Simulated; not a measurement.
Reactions of Ge$_{2}$H$_{6}$O, SMILES `[OH][GeH2][GeH3]`.

Calculated with an electronic-structure code (gas phase, PBE0-D4/def2-TZVP geometries, no zero-point term in ΔE). CCSD(T)/CBS is the MP2 limit (def2-TZVPP, def2-QZVPP) plus CCSD(T) − MP2 in def2-TZVPP, frozen cores. This one scheme is used for every species, atoms too. Open shells (•) are unrestricted, without spin–orbit coupling. Spin–orbit coupling would lower the free atoms: a little for F. Bonds to Ga, Ge are less sure, by a few kJ/mol each and by 10 to 20 or more in all where they break to atoms, as the def2 sets lack core-valence functions. Scalar relativity is left out up to krypton. Each species was taken in one conformer, which may not be the lowest.

```csv
reaction,HF/CBS(def2) (eV),CCSD(T)/CBS(def2) (eV)
`[OH][GeH2][GeH3]` + `[SiH3]S` → `[SiH3][S][GeH3]` + `[OH][GeH3]`,-0.32,-0.24
`[OH][GeH2][GeH3]` + `CO[SiH2]N` → `CO[SiH2][NH][GeH3]` + `[OH][GeH3]`,0.07,0.22
`[OH][GeH2][GeH3]` + H₂ → `[GeH3][GeH3]` + H₂O,-0.13,-0.08
`[OH][GeH2][GeH3]` + H₂O → `[OH][GeH2][OH]` + GeH₄,-0.36,-0.11
`[OH][GeH2][GeH3]` + F• → `[OH][GeH][GeH3]`• + H–F,-1.31,-2.38
`[OH][GeH2][GeH3]` + `[SH][GaH2]` → `[OH][GeH2][SH]` + `[GaH2][GeH3]`,0.37,0.40
`[OH][GeH2][GeH3]` + H• → `[OH][GeH][GeH3]`• + H₂,-0.74,-0.98
`[OH][GeH2][GeH3]` + `CC(O)O[SiH3]` → `[OH][GeH]([OH])[GeH3]` + `CCO[SiH3]`,-0.91,-0.89
`[OH][GeH2][GeH3]` + `[CH3]`• → `[OH][GeH][GeH3]`• + CH₄,-0.81,-1.10
`[OH][GeH2][GeH3]` + `BSCO` → `BS[CH2][GeH3]` + `[OH][GeH2][OH]`,-0.87,-0.89
```

Largest T1 diagnostic: 0.014, for `[OH][GeH][GeH3]`•.

Wall times of runs on species here (2 to 14 atoms): PBE0-D4/def2-TZVPP single point (23 runs), 0.05 to 15 s each on 2 to 4 threads, plus one NVIDIA H100 GPU for one of the runs; PBE0-D4/def2-TZVP vibrational analysis (18 runs), 0.15 s to 2.2 min each on 2 to 4 threads. They ran on various AMD EPYC, Arm Neoverse and Intel Xeon processors (where recorded). Some hosts and some GPUs were shared, so the times are rough. The program was a development build.
